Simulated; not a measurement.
Program: an electronic-structure code. Geometries: PBE0-D4/def2-TZVP. ΔE: electronic, gas phase. CCSD(T)/CBS adds triple-zeta CCSD(T) − MP2 to the extrapolated MP2 energy (def2 sets, frozen cores). This one scheme is used for every species. DFT in def2-TZVPP. Each species was taken in one conformer, which may not be the lowest.

Reaction (ligand exchange at a B–C bond): `CB(F)C[SiH3]` + `CC(=O)O` → `CB(F)OC(C)=O` + `C[SiH3]`

```
             level  ΔE (kJ/mol)
           PBE0-D4        -85.7
               PBE        -82.9
SCS-MP2/def2-TZVPP        -94.0
      HF/CBS(def2)       -107.3
```

(1) What does CCSD(T)/CBS give? (An estimate is asked.)

Largest T1 diagnostic among the species: 0.015.

Results:

(1) The calculation gave: -91.6 kJ/mol. The listed levels differ from it by 5.9, 8.7, -2.4, -15.7 kJ/mol.

In def2-TZVPP, CCSD(T) changes the Hartree–Fock value by +13.3 kJ/mol (the triples alone add +1.3 kJ/mol) and MP2 changes it by +15.4 kJ/mol. From PBE to PBE0 (25 % exact exchange), in def2-TZVPP and without D4, ΔE moves by −3.2 kJ/mol.

CCSD(T)/CBS has its own doubt, a few kJ/mol and more with outer-core shells, so smaller differences from it don't rank the levels.

Wall times of runs on species here: PBE0-D4/def2-TZVP vibrational analysis (3 runs), 18 to 99 s each. They ran on 2 to 4 threads of Arm Neoverse V2 or Intel Xeon 6975P-C (where recorded). Some shared hosts; development build.
